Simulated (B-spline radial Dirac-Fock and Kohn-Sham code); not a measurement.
## Compton profile of Es⁺

System: the Es⁺ ion, 1s2 2s2 2p6 3s2 3p6 3d10 4s2 4p6 4d10 4f14 5s2 5p6 5d10 5f10 6s2 6p6 7s1 7p1 (an excited configuration).

Model: the impulse approximation on configuration-average Dirac-Fock orbitals. Program: a radial B-spline solver. pz is in atomic units of momentum; subshell profiles are per electron, for a selection of subshells; open shells are spread over both j values by their weights.

| pz | J total | J 3d5/2 | J 5p1/2 | J 6s1/2 | J 7p3/2 |
| --- | --- | --- | --- | --- | --- |
| 0 | 12.09 | 0.0230 | 0.133 | 0.482 | 1.17 |
| 0.1 | 11.96 | 0.0230 | 0.133 | 0.477 | 1.16 |
| 0.2 | 11.55 | 0.0230 | 0.133 | 0.460 | 1.07 |
| 0.3 | 10.94 | 0.0230 | 0.133 | 0.433 | 0.846 |
| 0.4 | 10.27 | 0.0230 | 0.133 | 0.398 | 0.547 |
| 0.5 | 9.698 | 0.0230 | 0.133 | 0.358 | 0.293 |
| 0.6 | 9.260 | 0.0230 | 0.133 | 0.314 | 0.136 |
| 0.8 | 8.628 | 0.0230 | 0.132 | 0.228 | 0.0368 |
| 1 | 8.058 | 0.0230 | 0.131 | 0.154 | 0.0309 |
| 1.2 | 7.487 | 0.0230 | 0.129 | 0.100 | 0.0275 |
| 1.4 | 6.965 | 0.0230 | 0.126 | 0.0665 | 0.0196 |
| 1.6 | 6.524 | 0.0230 | 0.122 | 0.0490 | 0.0119 |
| 1.8 | 6.159 | 0.0230 | 0.117 | 0.0421 | 0.00667 |
| 2 | 5.849 | 0.0230 | 0.111 | 0.0404 | 0.00367 |
| 2.5 | 5.168 | 0.0230 | 0.0927 | 0.0389 | 0.00152 |
| 3 | 4.505 | 0.0230 | 0.0716 | 0.0302 | 0.00144 |
| 4 | 3.318 | 0.0230 | 0.0350 | 0.0106 | 0.000884 |
| 5 | 2.554 | 0.0230 | 0.0161 | 0.00505 | 0.000313 |
| 7 | 1.841 | 0.0228 | 0.0105 | 0.00395 | 0.000142 |
| 10 | 1.199 | 0.0218 | 0.00592 | 0.000818 | 6.15e-05 |
| 15 | 0.6053 | 0.0175 | 0.00113 | 0.000491 | 1.54e-05 |
| 20 | 0.3492 | 0.0116 | 0.000958 | 0.000124 | 9.93e-06 |
| 30 | 0.1431 | 0.00367 | 0.000164 | 5.55e-05 | 1.28e-06 |
| 40 | 0.07002 | 0.00100 | 6.32e-05 | 2.41e-05 | 1.05e-06 |
| 60 | 0.02338 | 8.69e-05 | 4.47e-05 | 2.24e-06 | < 1e-6 |
| 100 | 0.005792 | 1.90e-06 | 8.13e-06 | 1.44e-06 | < 1e-6 |

J(0) = 12.09. The 6p3/2 subshell gives the largest part, 13 %.

Mean momentum ⟨p⟩ by subshell (a.u.): 1s1/2 129, 2s1/2 45.8, 2p1/2 59.0, 2p3/2 45.1, 3s1/2 22.4, 3p1/2 26.6, 3p3/2 22.4, 3d3/2 26.9, 3d5/2 25.7, 4s1/2 12.0, 4p1/2 13.6, 4p3/2 11.9, 4d3/2 13.4, 4d5/2 12.9, 4f5/2 14.3, 4f7/2 14.0, 5s1/2 6.19, 5p1/2 6.68, 5p3/2 5.86, 5d3/2 6.02, 5d5/2 5.78, 5f5/2 4.80, 5f7/2 4.66, 6s1/2 2.62, 6p1/2 2.67, 6p3/2 2.18, 7s1/2 0.790, 7p1/2 0.711, 7p3/2 0.637.

Values without a named source are computed, but for edge energies of neutral atoms, which are taken from tables.
